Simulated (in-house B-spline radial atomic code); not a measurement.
Ionisation energies with and without relativity, with size and susceptibility from the Dirac run. Dirac energy differences include first-order Breit, QED and recoil terms. NIST's values go from ground level to ground level; the uncertainty of those that are theory runs from under 0.1 % in few-electron ions to several per cent in heavy many-electron ones. Computed with an all-electron radial atomic-structure program (B-spline basis): non-relativistic Hartree-Fock and Dirac-Hartree-Fock, averages of the configuration (point nuclei without relativity, finite nuclei with it).

For ions that NIST doesn't list, the configuration is carried over from the isoelectronic series.

Some pairs differ by more than the removed electron.

| ion | configuration | configuration after | ionisation non-relativistic (eV) | ionisation Dirac Breit and QED (eV) | tabulated value (eV) | radius at density 0.001 (bohr) | diamagnetic susceptibility (10⁻⁶ cm³/mol) |
| --- | --- | --- | --- | --- | --- | --- | --- |
| Ni+ | [Ar] 3d9 | [Ar] 3d8 | 16.784 | 16.612 | 18.16884 | 3.226 | -15.169 |
| Zr+ | [Kr] 4d2 5s1 | [Kr] 4d2 | 11.647 | 11.918 | 13.13 | 4.513 | -36.404 |
| Sm+ | [Xe] 4f6 6s1 | [Xe] 4f6 | 9.768 | 10.252 | 11.078 | 4.584 | -47.434 |
| Ac+ | [Rn] 7s2 | [Rn] 7s1 | 9.565 | 10.542 | 11.75 | 5.243 | -72.046 |
| Th+ | [Rn] 6d1 7s2 | [Rn] 5f1 6d1 | - | 11.928 | 12.1 | 5.19 | -72.912 |
| Es+ | [Rn] 5f11 7s1 | [Rn] 5f11 | 9.609 | 11.383 | 12.2 | 4.45 | -54.707 |
| Cn+ | [Rn] 5f14 6d10 7s1 | [Rn] 5f14 6d9 7s1 | 24.621 | 21.068 | - | 3.984 | -53.773 |
| Ts+ | [Rn] 5f14 6d10 7s2 7p4 | [Rn] 5f14 6d10 7s2 7p3 | 16.337 | 17.766 | - | 4.545 | -66.042 |
| Og+ | [Rn] 5f14 6d10 7s2 7p5 | [Rn] 5f14 6d10 7s2 7p4 | 17.750 | 19.439 | - | 4.524 | -67.097 |

Run times: 35 timed runs behind this took 0.05 to 3.4 s of wall time each (median 0.94 s), on one thread (processor not recorded).
